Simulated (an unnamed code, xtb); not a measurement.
**Two isomers of C4H6F2O**

We compare I, `CC[C@H](F)C(=O)F`, a singlet, with II, `F[C@@H]1CC[C@H](F)O1`, a singlet. Both are isolated molecules in the gas phase, relaxed with PBE-D3(BJ)/def2-SVP; the shapes shown needn't be the lowest conformers.

I (Å):

| atom | x (Å) | y (Å) | z (Å) |
| --- | --- | --- | --- |
| C | -1.1306 | -1.2267 | 0.9063 |
| C | -0.6309 | 0.2037 | 1.1062 |
| C | -0.6536 | 1.0350 | -0.1815 |
| C | 0.2415 | 0.4432 | -1.2591 |
| F | -1.9380 | 1.1165 | -0.6810 |
| F | 1.5381 | 0.4528 | -0.8196 |
| O | -0.0570 | 0.0110 | -2.3274 |
| H | -2.1416 | -1.2266 | 0.4542 |
| H | -0.4619 | -1.8071 | 0.2375 |
| H | -1.1852 | -1.7653 | 1.8722 |
| H | -1.2622 | 0.7386 | 1.8458 |
| H | 0.4063 | 0.2180 | 1.5001 |
| H | -0.2839 | 2.0658 | 0.0281 |

II (Å):

```xyz
13

C    -0.4230    0.8041   -1.0260
C    -0.0229    1.7998    0.0777
C    -1.0644    1.5510    1.1752
C    -1.3994    0.0812    0.9364
F     0.6801    0.1020   -1.4677
F    -0.4415   -0.7211    1.5454
O    -1.3649   -0.0800   -0.4540
H    -0.8932    1.2570   -1.9264
H     0.0139    2.8443   -0.2830
H     0.9898    1.5104    0.4199
H    -1.9764    2.1616    1.0157
H    -0.6969    1.7320    2.2026
H    -2.3933   -0.2606    1.2935
```

Problem. Estimate which is lower in electronic energy at CCSD(T)/def2-SVP + ΔMP2/def2-TZVPP, and by roughly how much.

Solution. Too close to call at this level: CCSD(T)/def2-SVP + ΔMP2/def2-TZVPP gives E(II) − E(I) = +1.62 kcal/mol.

The same difference at several levels:

```
                             level             geometry  E(II) − E(I) (kcal/mol)  departure from the last row (kcal/mol)  job, with rough time for the two
                          GFN2-xTB             GFN2-xTB                    −15.90                                  −17.52                      optimisation
                         HF/STO-3G             GFN2-xTB                    −29.44                                  −31.06               single point, 0.7 s
                r2SCAN-D4/def2-SVP             GFN2-xTB                     +3.40                                   +1.79               single point, 4.6 s
               PBE-D3(BJ)/def2-SVP  PBE-D3(BJ)/def2-SVP                     +4.00                                   +2.39                optimisation, 50 s
                       HF/def2-SVP  PBE-D3(BJ)/def2-SVP                     +2.07                                   +0.45           part of the CCSD(T) run
                      MP2/def2-SVP  PBE-D3(BJ)/def2-SVP                     +6.35                                   +4.73           part of the CCSD(T) run
                  CCSD(T)/def2-SVP  PBE-D3(BJ)/def2-SVP                     +5.44                                   +3.82                      single point
CCSD(T)/def2-SVP + ΔMP2/def2-TZVPP  PBE-D3(BJ)/def2-SVP                     +1.62                                                        single point, 87 s
```

As drawn, II has 2 C–O in place of 1 C=O. Structure I has no ring, II a 5-membered ring.

GFN2-xTB, HF/STO-3G put the two in the other order. The largest departure from CCSD(T)/def2-SVP + ΔMP2/def2-TZVPP is that of HF/STO-3G, 31.06 kcal/mol. The last row adds to CCSD(T) the change of the MP2 difference between the two basis sets, here −3.82 kcal/mol, a large step that makes the value less sure.

With thermal terms from frequencies at re-optimised GFN2-xTB minima (ideal gas, soft modes damped towards free rotors, one conformer each, 298.15 K, 1 atm): on the last row, ΔE + ΔZPE = +3.20, ΔH = +2.25, ΔG = +4.29 kcal/mol.

The correlated steps freeze 7 core orbitals. Codes used: unnamed code, xtb 6.7.1; the last row on 2 threads of Intel(R) Xeon(R) Processor @ 2.70GHz on a shared host.
